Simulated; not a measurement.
P III, configuration [Ne] 3s2 3d1 (not the ground configuration).

All-electron calculation, non-relativistic Kohn-Sham, TPSS, spin-polarised, spherical densities, point nucleus; open shells are filled with parallel spins first; meta-GGA in the generalised Kohn-Sham scheme. Program: a radial shooting solver on a logarithmic mesh with Libxc functionals.

Energy parts (eV):
part                      energy
total                  -9243.788
kinetic                 9232.314
electron-nucleus      -21680.875
Hartree                 3814.085
exchange-correlation    -609.312

Orbitals (lengths in bohr, moments of r in powers of bohr; <r^-3> diverges for s and p1/2):
| orbital | occ. | eigenvalue (eV) | <r^-3> |
|---|---|---|---|
| 1s up | 1 | -2113.631 | - |
| 1s down | 1 | -2113.644 | - |
| 2s up | 1 | -201.2420 | - |
| 2s down | 1 | -201.1566 | - |
| 2p up | 3 | -151.7559 | 63.03 |
| 2p down | 3 | -151.6806 | 63.11 |
| 3s up | 1 | -35.9037 | - |
| 3s down | 1 | -34.7972 | - |
| 3d up | 1 | -13.3379 | 0.2611 |
| 3d down | 0 | -12.2845 | 0.2560 |

The highest occupied level is 3d up at -13.338 eV. Spin moment in Bohr magnetons: 1. Virial ratio -V/T = 2.00124. Summed over all electrons, <r^2> = 17.01 bohr^2, which gives a Langevin (diamagnetic) susceptibility term of -13.5 x 10^-6 cm^3/mol.

The run behind this took 0.08 s on one thread (processor not recorded).
